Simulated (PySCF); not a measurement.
**Ionisation energy of Ac⁸³⁺ by level of theory**

Ac⁸³⁺ [He] 2s2 2p2 (3P) → Ac⁸⁴⁺ [He] 2s2 2p1 (2P), as a difference of total energies. Calculation: PySCF 2.14, in an even-tempered Gaussian basis (18 s from 70 bohr⁻², ratio 2.2; 13 p from 91 bohr⁻², ratio 2.2; 5 d from 330 bohr⁻², ratio 2.4; 5 f from 500 bohr⁻², ratio 2.4; 4 g from 750 bohr⁻², ratio 2.4); scalar relativity by spin-free X2C-1e. Correlated levels: nothing frozen; virtual orbitals above 40 to 60 times the deepest correlated orbital energy dropped. The calculations carry no spin-orbit coupling.

| method | ionisation energy (eV) |
| --- | --- |
| UHF | 26281.5 |
| LDA | 26270.2 |
| PBE | 26278.4 |
| PBE0 | 26279.5 |
| r2SCAN | 26286.8 |
| BP86 | 26281.4 |
| M06-L | 26284.9 |
| MP2 (all electrons) | 26281.9 |
| SCS-MP2 (all electrons) | 26281.5 |

Spin-orbit coupling is strong in these open shells (close to jj coupling). The scalar numbers leave it out and a first-order estimate fails, so it can dominate the gap to the real levels.

For this ion Breit and QED terms and the two-electron picture change, all absent here, outweigh the differences among the correlated methods.

For comparison: 28610 ± 190 eV (theoretical estimate listed by NIST; NIST Atomic Spectra Database, ionization energies).
